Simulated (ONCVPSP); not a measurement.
# Varying the ONCV potential for Pu (Z = 94)

Base potential:

ONCVPSP 4.0.1 input, shortened (lines: element, Z, core and valence counts, functional; n l f; lmax; l rc ep ncon nbas qcut; lloc lpopt rc5 dvloc0; l nproj debl; icmod fcfact rcfact), PBE, scalar-relativistic:

```
  Pu 94.00   13    4        4      upf
    1    0    2.00
    2    0    2.00
    2    1    6.00
    3    0    2.00
    3    1    6.00
    3    2   10.00
    4    0    2.00
    4    1    6.00
    4    2   10.00
    4    3   14.00
    5    0    2.00
    5    1    6.00
    5    2   10.00
    5    3    6.00
    6    0    2.00
    6    1    6.00
    7    0    0.50
    3
    0    2.00    0.00    3    6    5.10
    1    2.15    0.00    3    6    5.00
    2    1.70    0.02    4    8    6.40
    3    1.35    0.00    4    9   11.80
    4    4    1.20    0.00
    0    2    1.10
    1    2    0.50
    2    3    2.70
    3    2    3.40
    3    5.00    1.35
```

In the p channel the program set the typed energies aside and used -1.178, 0.250 Ha. In the d channel the program set the typed energies aside and used 0.050, 2.750, 5.450 Ha.

All-electron outer shells of the reference configuration (PBE, scalar-relativistic, ld1.x):

```csv
shell,level (eV),outermost node (bohr),outermost maximum (bohr)
6s,-58.71,0.75,1.29
6p,-32.07,0.85,1.56
7s,-11.71,1.68,3.22
5f,-11.56,0.42,0.99
```

Cutoffs, loose and tight: the cutoffs (Ha) at which the residual kinetic energy of the hardest occupied pseudo-wave falls to 1 and 0.1 mHa per electron. They do not see the model core or the augmentation charge, which bear on the density cutoff. Test errors are all-electron minus pseudo excitation energies from the reference, over the configurations 5f6 6s2 6p6 7s2; 5f6 6s2 6p6 7s1; 5f6 6s2 6p6 7s0; 5f6 6s2 6p6 6d1 7s1. A dash means not determined; rows that change the core or the reference have their own tests.

A true bound ghost makes a file unfit for plane-wave use even where its test errors are small: the radial tests pick states by their node count and pass the ghost by.

```csv
change,outcome,"cutoff, loose","cutoff, tight",bound ghosts,GHOST(+) flags above zero,largest test error (meV)
base,"generated, projector energies reset by the program",55 Ha,62 Ha,"s, d",p,+7.0
f: qcut 7.4,"generated, projector energies reset by the program",184 Ha,228 Ha,"s, d",p,+7.1
f: qcut 8.3,"generated, projector energies reset by the program",164 Ha,195 Ha,"s, d",p,+7.1
f: qcut 10,"generated, projector energies reset by the program",47 Ha,98 Ha,"s, d",p,+7.0
f: qcut 11.3,"generated, projector energies reset by the program",52 Ha,59 Ha,"s, d",p,+7.0
f: qcut 12.8,"generated, projector energies reset by the program",59 Ha,67 Ha,"s, d",p,+6.9
f: qcut 13.8,"generated, projector energies reset by the program",62 Ha,73 Ha,"s, d",p,+6.9
f: qcut 14.8,"generated, projector energies reset by the program",66 Ha,78 Ha,"s, d",p,+6.9
f: qcut 16.7,"generated, projector energies reset by the program",66 Ha,77 Ha,"s, d",p,+6.9
```

Task: What comes out with this change to the base: f: qcut 17.6?

Result: outcome: generated, projector energies reset by the program; cutoff, loose: 86 Ha; cutoff, tight: 107 Ha; bound ghosts: s, d; GHOST(+) flags above zero: p; largest test error (meV): +6.9.

Reading the sweep of the qcut of the f channel (base included, trends over the rows without a ghost): Bound ghosts are found at 7.4, 8.3, 10, 11.3, 11.8, 12.8, 13.8, 14.8, 16.7, 17.6 1/bohr. Every judged row has one, so this setting neither creates nor removes them.

Cost: 8 timed runs behind this needed 5.5 to 5.6 s of wall time each (median 5.5 s), on one thread (processor not recorded).
